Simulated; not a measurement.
Reactions of CH₇BOSi, SMILES `OBC[SiH3]`.

Calculated with an electronic-structure code (gas phase, PBE0-D4/def2-TZVP geometries, no zero-point term in ΔE). CCSD(T)/CBS adds triple-zeta CCSD(T) − MP2 to the extrapolated MP2 energy (def2 sets, frozen cores). This one scheme is used for every species. Functionals use def2-TZVPP. Elements past krypton have def2 core potentials. For Ge, Zr outer-core shells are correlated without core-valence functions, which leaves a few kJ/mol of doubt a bond. Scalar relativity is left out up to krypton. Each species was taken in one conformer, which may not be the lowest.

```json
{"reaction": "`OBC[SiH3]` + `[F][GeH]1[CH2][NH]1` → `[SiH3][GeH]1[CH2][NH]1` + `OBCF`", "ωB97X-V (kcal/mol)": "31.4", "r2SCAN-D4 (kcal/mol)": "30.4"}
{"reaction": "`OBC[SiH3]` + `[F][Zr]([F])([SH])[SH]` → `[SiH3]CBS` + `[OH][Zr]([F])([F])[SH]`", "ωB97X-V (kcal/mol)": "0.0", "r2SCAN-D4 (kcal/mol)": "1.3"}
{"reaction": "`OBC[SiH3]` → `BC[SiH2]O`", "ωB97X-V (kcal/mol)": "13.0", "r2SCAN-D4 (kcal/mol)": "13.4"}
{"reaction": "`OBC[SiH3]` + `N#CO` → `N#COBO` + `C[SiH3]`", "ωB97X-V (kcal/mol)": "-26.3", "r2SCAN-D4 (kcal/mol)": "-26.6"}
{"reaction": "`OBC[SiH3]` → `COB[SiH3]`", "ωB97X-V (kcal/mol)": "29.4", "r2SCAN-D4 (kcal/mol)": "30.9"}
{"reaction": "`OBC[SiH3]` → `OCB[SiH3]`", "ωB97X-V (kcal/mol)": "64.0", "r2SCAN-D4 (kcal/mol)": "65.4"}
{"reaction": "`OBC[SiH3]` + H–F → `OBCF` + SiH₄", "ωB97X-V (kcal/mol)": "23.7", "r2SCAN-D4 (kcal/mol)": "25.7"}
{"reaction": "`OBC[SiH3]` + `OB[SiH3]` → `[SiH3]BOC[SiH3]` + `BO`", "ωB97X-V (kcal/mol)": "29.9", "r2SCAN-D4 (kcal/mol)": "31.5"}
{"reaction": "`OBC[SiH3]` + `C=N` → `C=NBC[SiH3]` + H₂O", "ωB97X-V (kcal/mol)": "9.5", "r2SCAN-D4 (kcal/mol)": "6.5"}
{"reaction": "`OBC[SiH3]` + ethanol → `OCCC[SiH3]` + `BO`", "ωB97X-V (kcal/mol)": "16.3", "r2SCAN-D4 (kcal/mol)": "18.3"}
```

(1) Give the CCSD(T)/CBS values in the same order. (An estimate is asked.)

Largest T1 diagnostic: 0.018, for `[F][Zr]([F])([SH])[SH]`.

Results:

(1) Computed: 30.9, 0.8, 12.3, -26.2, 31.0, 66.0, 28.1, 31.0, 8.2, 16.4 kcal/mol.

Wall times of runs on species here (2 to 15 atoms): PBE0-D4/def2-TZVPP single point (23 runs), 0.15 to 4.9 s each; r2SCAN-D4/def2-TZVPP single point (23 runs), 0.45 to 8 s each; wB97X-V/def2-TZVPP single point (23 runs), 0.4 to 13 s each; PBE0-D4/def2-TZVP relaxation (23 runs), 0.76 s to 2.3 min each; CCSD(T)/def2-TZVPP single point (23 runs), 0.25 s to 18 min each; PBE0-D4/def2-TZVP vibrational analysis (20 runs), 0.8 s to 3.5 min each. They ran on 2 to 4 threads of various AMD EPYC, Arm Neoverse and Intel Xeon processors (where recorded). Some hosts were shared, so the times are rough. The program was a development build.
